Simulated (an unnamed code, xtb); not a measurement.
**Two isomers of C5H3FN2**

We compare I, `N#Cc1cc[nH]c1F`, a singlet, with II, `N#Cc1c[nH]c(F)c1`, a singlet. Both are isolated molecules in the gas phase, relaxed with B3LYP/def2-SVP.

I (Å):

```xyz
11

C    -0.4149    2.5449   -2.5586
C     0.3225    1.4917   -1.9546
C     0.3099    0.0884   -2.2877
C     1.1791   -0.5504   -1.4389
C     1.2172    1.6156   -0.9033
F     1.5935    2.6852   -0.2300
N    -1.0218    3.4006   -3.0583
N     1.7301    0.4002   -0.5929
H    -0.2856   -0.3702   -3.0729
H     1.4566   -1.5980   -1.3596
H     2.4063    0.2358    0.1430
```

II (Å):

```xyz
11

C     0.4623    1.9401   -3.5755
C     0.6644    1.2848   -2.3271
C     0.3086   -0.0256   -2.0365
C     1.2445    0.8565   -0.2130
C     1.2690    1.8550   -1.1498
F     1.6703    0.8381    1.0400
N     0.3013    2.4802   -4.5916
N     0.6715   -0.2708   -0.7367
H    -0.1676   -0.7801   -2.6560
H     0.5438   -1.1390   -0.2310
H     1.6614    2.8598   -1.0261
```

Quicker runs give these differences E(II) − E(I): GFN2-xTB −0.88 kcal/mol; HF/STO-3G +0.55 kcal/mol (at GFN2-xTB geometries); r2SCAN-D4/def2-SVP −0.29 kcal/mol (at GFN2-xTB geometries).

**Question.** Which of the two would you expect CCSD(T)/def2-SVP + ΔMP2/def2-TZVPP electronic energies to favour?

**Answer.** Too close to call at this level: CCSD(T)/def2-SVP + ΔMP2/def2-TZVPP gives E(II) − E(I) = −0.67 kcal/mol.

The same difference at several levels:

```tsv
level	geometry	E(II) − E(I) (kcal/mol)	departure from the last row (kcal/mol)	job, with rough time for the two
GFN2-xTB	GFN2-xTB	−0.88	−0.21	optimisation
HF/STO-3G	GFN2-xTB	+0.55	+1.22	single point, 0.64 s
r2SCAN-D4/def2-SVP	GFN2-xTB	−0.29	+0.38	single point, 3.8 s
B3LYP/def2-SVP	B3LYP/def2-SVP	−0.26	+0.41	optimisation, 51 s
HF/def2-SVP	B3LYP/def2-SVP	−0.06	+0.60	part of the CCSD(T) run
MP2/def2-SVP	B3LYP/def2-SVP	−0.40	+0.27	part of the CCSD(T) run
CCSD(T)/def2-SVP	B3LYP/def2-SVP	−0.23	+0.44	single point
CCSD(T)/def2-SVP + ΔMP2/def2-TZVPP	B3LYP/def2-SVP	−0.67		single point, 89 s
```

As drawn, both hold the same kinds of bond in the same numbers.

The largest departure from CCSD(T)/def2-SVP + ΔMP2/def2-TZVPP is that of HF/STO-3G, 1.22 kcal/mol. The last row adds to CCSD(T) the change of the MP2 difference between the two basis sets, here −0.44 kcal/mol.

With thermal terms from frequencies at re-optimised GFN2-xTB minima (ideal gas, soft modes damped towards free rotors, one conformer each, 298.15 K, 1 atm): the zero-point term adds −0.06 kcal/mol; ΔH is −0.73 and ΔG −0.71 kcal/mol.

The correlated steps freeze 8 core orbitals. Codes used: unnamed code, xtb 6.7.1; the last row on 2 threads of Intel(R) Xeon(R) Processor @ 2.70GHz on a shared host.
